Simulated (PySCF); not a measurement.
Isomers of C5H8F4O side by side.

PySCF, PBE0/def2-SVPD, density fitting, gas phase; each molecule at its own PBE0-D3(BJ)/def2-SVP geometry, one conformer. Singlet excitations by full TDDFT with frozen cores, triplets by Tamm–Dancoff TDDFT and ionisation energies by ΔSCF, from the lowest of the holes tried. 

Torsions of the conformers computed, which needn't be the lowest (atom-mapped SMILES):
- `[CH3:1][CH2:2][O:3][CH2:4][C@H:5]([F:6])[C:7]([F:8])([F:9])[F:10]`: C1–C2–O3–C4 -72°, C2–O3–C4–C5 -168°, O3–C4–C5–F6 -171°, C4–C5–C7–F8 173°
- `[CH3:1][CH2:2][O:3][C@@H:4]([F:5])[CH2:6][C:7]([F:8])([F:9])[F:10]`: C1–C2–O3–C4 178°, C2–O3–C4–F5 73°, O3–C4–C6–C7 69°, C4–C6–C7–F8 173°
- `[CH3:1][CH:2]([CH3:3])[O:4][C@H:5]([F:6])[C:7]([F:8])([F:9])[F:10]`: C1–C2–O4–C5 -148°, C2–O4–C5–F6 -79°, O4–C5–C7–F8 59°
- `[CH3:1][C@@H:2]([F:3])[O:4][CH2:5][CH2:6][C:7]([F:8])([F:9])[F:10]`: C1–C2–O4–C5 174°, C2–O4–C5–C6 86°, O4–C5–C6–C7 61°, C5–C6–C7–F8 -68°

The conformers of `FCCCOCC(F)(F)F` aren't listed.

Reference: `CCOC[C@H](F)C(F)(F)F`, with HOMO energy -8.02 eV, LUMO energy 0.54 eV, lowest singlet excitation 7.35 eV, lowest triplet excitation 7.15 eV, mean polarisability 70.1 au and vertical ionisation energy 10.15 eV.

Changes against it:

```json
{"molecule": "C[C@@H](F)OCCC(F)(F)F", "Δ electronic energy (kcal/mol)": "-15.6", "Δ HOMO energy (eV)": "-0.69", "Δ LUMO energy (eV)": "+0.02", "Δ lowest singlet excitation (eV)": "+0.74", "Δ lowest triplet excitation (eV)": "+0.70", "Δ mean polarisability (au)": "-0.5", "Δ vertical ionisation energy (eV)": "+0.65"}
{"molecule": "FCCCOCC(F)(F)F", "Δ electronic energy (kcal/mol)": "-3.2", "Δ HOMO energy (eV)": "-0.23", "Δ LUMO energy (eV)": "+0.01", "Δ lowest singlet excitation (eV)": "+0.23", "Δ lowest triplet excitation (eV)": "+0.22", "Δ mean polarisability (au)": "-0.3", "Δ vertical ionisation energy (eV)": "+0.18"}
```

Rows whose labels were lost:

| row | Δ electronic energy (kcal/mol) | Δ HOMO energy (eV) | Δ LUMO energy (eV) | Δ lowest singlet excitation (eV) | Δ lowest triplet excitation (eV) | Δ mean polarisability (au) | Δ vertical ionisation energy (eV) |
| --- | --- | --- | --- | --- | --- | --- | --- |
| P | -10.7 | -0.95 | -0.05 | +0.91 | +0.89 | +0.3 | +0.85 |
| Q | -15.3 | -0.61 | +0.11 | +0.73 | +0.72 | 0.0 | +0.66 |

**Question.** Which row belongs to which of `CCO[C@@H](F)CC(F)(F)F` and `CC(C)O[C@H](F)C(F)(F)F`?

**Answer.** P = `CC(C)O[C@H](F)C(F)(F)F` and Q = `CCO[C@@H](F)CC(F)(F)F`. P and Q are told apart most clearly by the electronic energy (-10.7 against -15.3 kcal/mol); Q lies nearest to the labelled row of `C[C@@H](F)OCCC(F)(F)F`.

**Question.** Which row has the smallest HOMO–LUMO gap and which the largest, and does the HOMO or the LUMO shift more there?

**Answer.** Smallest, counted from the reference: `FCCCOCC(F)(F)F`, +0.24 eV (HOMO -0.23, LUMO +0.01), the larger shift being that of the HOMO. Largest: P, +0.90 eV (HOMO -0.95, LUMO -0.05), the larger shift being that of the HOMO. The gap of the reference itself lies below all of them.

Cost: 5 timed runs behind this (TDDFT PBE0/def2-SVPD; inputs of 18 atoms) needed 6 to 19 min of wall time each (median 6.9 min), on one thread of Arm Neoverse V1 or Intel Xeon at 2.5 GHz. The hosts were shared with other jobs, which can slow a run.
